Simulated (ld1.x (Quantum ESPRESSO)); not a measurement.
Building the TM potential for ytterbium (LDA (PZ), scalar-relativistic).

```
Element                 : Yb (Z = 70)
Generator               : ld1.x (Quantum ESPRESSO) 7.5
Type                    : norm-conserving Troullier–Martins (Kleinman–Bylander form)
Functional              : LDA (PZ)
Relativity              : scalar-relativistic
Frozen core             : [Kr] 4d10
Valence charge          : 24
Reference configuration : 4f14 5s2 5p6 5d0 6s1 6p0 (charge +1)
Partial waves           : 5p (bound): rc 1.66 bohr; 5d (bound, empty): rc 3.35 bohr; 4f (bound): rc 1.15 bohr; 5s (bound): rc 1.50 bohr
Local potential         : the s channel
Core correction         : none
```

Occupied shells without a wave of their own: 6s. They enter only through the test configuration that unscreens the potential.

All-electron outer shells of the reference configuration (LDA (PZ), scalar-relativistic, ld1.x):

```csv
shell,level (eV),outermost node (bohr),outermost maximum (bohr)
4p,-344.40,0.26,0.48
4d,-184.58,0.24,0.49
5s,-61.99,0.58,1.07
5p,-34.46,0.62,1.24
4f,-10.06,–,0.49
6s,-9.56,1.46,3.05
5d,-6.75,0.70,1.97
6p,-5.67,1.78,4.01
```

Q: Estimate the cutoffs (Ry, on a coarse ladder) from which the occupation-weighted sum of valence levels, in a spherical-Bessel basis at the reference potential, stays within 10 and 1 mRy of its value at 400 Ry.

A: 300 Ry and over 300 Ry.

Q: What does a ghost test show?

A: No extra level below or beside the all-electron valence levels (p, d, f, s tested).

Q: Which valence shell sets the plane-wave cutoff?

A: 4f: its level needs 300 Ry to come within 1 mRy, against 80 Ry for 5s.

Q: Tests: 4f14 5s2 5p6 5d0 6s2 6p0; 4f14 5s2 5p6 5d0 6s0 6p0; 4f13 5s2 5p6 5d0 6s0 6p0; 4f13 5s2 5p6 5d1 6s1 6p0; 4f13 5s2 5p6 5d1 6s2 6p0; 4f14 5s2 5p6 5d0 6s1.5 6p0; 4f14 5s2 5p6 5d0 6s1 6p1. Which has the largest error in its energy relative to the reference configuration, and how large is it?

A: 4f13 5s2 5p6 5d0 6s0 6p0, with -483 meV (all-electron minus pseudo) on +39.39 eV.

Cost: the calculation behind this needed 3.4 s of wall time on one thread (processor not recorded).
